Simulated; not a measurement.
Saddle point of CH9NSi2, closed shell (CH₉NSi₂ ([CH3][NH][SiH2][SiH3]) → Si₂H₄ ([SiH][SiH3]) + CH₅N ([CH3][NH2]) (still joined by a long Si–N bond); bonds formed: N2–H4; bonds broken: Si1–H4; bonds weakened to dative contacts: Si1–N2), PBE0-D4/def2-TZVP structure:

```csv
atom,x (Å),y (Å),z (Å)
Si1,0.0393,-0.1607,1.3663
N2,-0.4644,1.2958,0.2774
C3,0.2368,1.4658,-0.9732
H4,0.4493,1.3926,1.3238
H5,-1.1992,-0.3269,2.1933
Si6,0.2092,-2.1172,0.0688
H7,-1.4147,1.6446,0.2846
H8,1.2952,1.2276,-0.8113
H9,-0.1310,0.7873,-1.7526
H10,0.1715,2.4939,-1.3370
H11,0.5849,-3.2499,0.9605
H12,-1.0537,-2.4793,-0.6401
H13,1.2767,-1.9737,-0.9607
```

Energies are electronic, without zero-point energy. Barriers and step energies count from the start structure reached by relaxing down the imaginary mode; all methods use the PBE0-D4 structures, on which another method's saddle can fall below an end. Basis: def2-TZVPP, with def2-QZVPP for the basis limit; cores frozen in the correlated methods. B3LYP uses VWN-RPA correlation. Extrapolation: Hartree–Fock as exp(−7.88 √X), correlation as X^−2.97.

```json
{"method": "SPW92", "barrier (kJ/mol)": "225.4", "step energy (kJ/mol)": "98.2"}
{"method": "PBE-D4", "barrier (kJ/mol)": "240.9", "step energy (kJ/mol)": "103.0"}
{"method": "BLYP-D4", "barrier (kJ/mol)": "255.5", "step energy (kJ/mol)": "109.9"}
{"method": "r2SCAN-D4", "barrier (kJ/mol)": "262.7", "step energy (kJ/mol)": "121.0"}
{"method": "B97M-V", "barrier (kJ/mol)": "267.8", "step energy (kJ/mol)": "110.6"}
{"method": "PBE0-D4", "barrier (kJ/mol)": "268.3", "step energy (kJ/mol)": "112.0"}
{"method": "B3LYP-D4", "barrier (kJ/mol)": "?", "step energy (kJ/mol)": "118.0"}
{"method": "r2SCAN0-D4", "barrier (kJ/mol)": "281.6", "step energy (kJ/mol)": "123.5"}
{"method": "BHLYP-D4", "barrier (kJ/mol)": "309.4", "step energy (kJ/mol)": "128.7"}
{"method": "CAM-B3LYP-D4", "barrier (kJ/mol)": "290.3", "step energy (kJ/mol)": "126.1"}
{"method": "wB97X-V", "barrier (kJ/mol)": "292.6", "step energy (kJ/mol)": "126.4"}
{"method": "wB97M-V", "barrier (kJ/mol)": "282.7", "step energy (kJ/mol)": "111.5"}
{"method": "B2PLYP", "barrier (kJ/mol)": "282.4", "step energy (kJ/mol)": "124.5"}
{"method": "PBE-QIDH", "barrier (kJ/mol)": "287.2", "step energy (kJ/mol)": "122.7"}
{"method": "RPA on PBE", "barrier (kJ/mol)": "?", "step energy (kJ/mol)": "111.8"}
{"method": "HF", "barrier (kJ/mol)": "361.3", "step energy (kJ/mol)": "147.8"}
{"method": "MP2", "barrier (kJ/mol)": "?", "step energy (kJ/mol)": "124.2"}
{"method": "CCSD", "barrier (kJ/mol)": "298.3", "step energy (kJ/mol)": "119.8"}
{"method": "CCSD(T)", "barrier (kJ/mol)": "283.6", "step energy (kJ/mol)": "115.3"}
```

Question: Fill in the withheld barriers. (An estimate is asked for; the value comes from the calculation.)

Answer: By the calculation: B3LYP-D4 276.9; MP2 283.1; RPA on PBE 277.2 kJ/mol. Each is the energy of the saddle less that of the start structure, by the same method.

For comparison, the barrier by CCSD(T) at an estimated basis limit (MP2 extrapolated from triple and quadruple zeta, plus CCSD(T) − MP2 in triple zeta) is 283.6 kJ/mol.

No T1 diagnostic of these runs exceeds 0.015. The restricted Hartree–Fock reference is unstable towards an unrestricted one at one or more of these structures.

Losses and insertions of silylenes and their heavier kin drive the gas-phase chemistry of silicon and germanium vapour deposition.

Labels in which every atom is bracketed show which atoms are joined, not bond orders.

For scale, one of the runs: CCSD(T)/def2-TZVPP, 272 basis functions, launched by `dft run in.yaml --threads 4 --pin off --events-out ev --progress --plain --max-ram 9574MiB`. Time: 2.9 min of wall clock on 4 CPU threads of an Intel Xeon; the host was shared. Peak host memory: 6.8 GiB.
